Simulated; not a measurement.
A structure relaxed at r2SCAN-D4/def2-SVP, charge 0, singlet:

```xyz
31

Ti    0.1225    0.7881   -0.1700
N    -0.3941   -1.0220    0.0705
C    -1.5897   -1.4263   -0.6618
C    -1.2938   -2.1890   -1.9519
C     0.2131   -2.0808    0.8531
C     1.4064   -1.6160    1.6731
H    -2.1770   -0.5249   -0.9129
H    -2.2352   -2.0367    0.0042
H    -0.7138   -1.5493   -2.6355
H    -0.7137   -3.1056   -1.7608
H    -2.2274   -2.4821   -2.4591
H    -0.5545   -2.5101    1.5337
H     0.5310   -2.9212    0.1996
H     2.2227   -1.2692    1.0224
H     1.1254   -0.7801    2.3370
H     1.7839   -2.4375    2.3013
O    -0.6610    1.7504    1.1405
C    -1.5639    1.6549    2.1946
H    -1.1134    2.0354    3.1308
H    -1.8785    0.6071    2.3692
H    -2.4712    2.2556    1.9942
O    -0.4831    1.2970   -1.7895
C    -0.3502    2.1322   -2.8927
H    -0.9193    3.0711   -2.7544
H    -0.7411    1.6345   -3.7999
H     0.7073    2.3983   -3.0828
O     1.8904    1.0426    0.0210
C     2.8199    1.6868    0.8349
H     2.3213    2.3522    1.5657
H     3.5142    2.2960    0.2279
H     3.4225    0.9486    1.3976
```

(1) Give its formula, name or SMILES.

(2) Summarise the bond lengths by kind (pairs closer than 1.2 times the sum of covalent radii, bridged metal pairs left out).

Answers

(1) Ti(NEt2)(OMe)3 (C7H19NO3Ti).

(2) 3 × C–O 1.39 Å; 3 × O–Ti 1.80 Å; 2 × C–C 1.52 to 1.53 Å; 2 × C–N 1.45 to 1.46 Å; 1 × N–Ti 1.90 Å; 19 × C–H 1.10 to 1.11 Å. The metal has 4 neighbours: N 1.90 Å, O 1.80 Å, O 1.80 Å, O 1.80 Å.

The r2SCAN-D4/def2-SVP relaxation behind this (31 atoms in its input) took 9.5 min of wall time on 4 threads of Arm Neoverse V1. Launch command: `dft run in.yaml --threads 4 --pin off --events-out ev --progress --plain --max-ram 6963MiB`. The host was shared, so the time is rough. The program was a development build.
